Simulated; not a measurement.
Total energies of BH2(NMe2) (C2H8BN) from the program at PBE-D4/def2-TZVP, gas phase (1 Eh = 27.2114 eV = 2625.5 kJ/mol). The reference geometry is relaxed at PBE-D4/def2-SVP.

```csv
state,geometry,energy (Eh)
charge 0 singlet,reference,-160.47931
charge 1 doublet,reference,-160.13135
free B atom (doublet),–,-24.61008
free H atom (doublet),–,-0.49962
free N atom (quartet),–,-54.53214
free C atom (triplet),–,-37.79597
```

(1) Work out the vertical ionisation energy to the doublet.

(2) What is the binding energy per atom against free atoms?

(1) E(charge 1 doublet) − E(charge 0 singlet) = -160.13135 − (-160.47931) = 0.34796 Eh = 9.47 eV. For comparison, −ε of the highest occupied level is 6.20 eV at this level, 3.27 eV less.

(2) Atoms: 1 × (-24.61008) + 8 × (-0.49962) + 1 × (-54.53214) + 2 × (-37.79597) = -158.73112 Eh. Binding: -158.73112 − (-160.47931) = 1.74819 Eh = 47.57 eV, or 3.96 eV for each of 12 atoms (no zero-point energy, no counterpoise term).

Of two timed runs behind this (PBE-D4/def2-TZVP single point; inputs of 12 atoms), the shorter took 3.4 s of wall time and the longer 5.5 s, on 4 threads of Intel Xeon at 2.5 GHz. The hosts were shared, so the times are rough. The program was a development build.
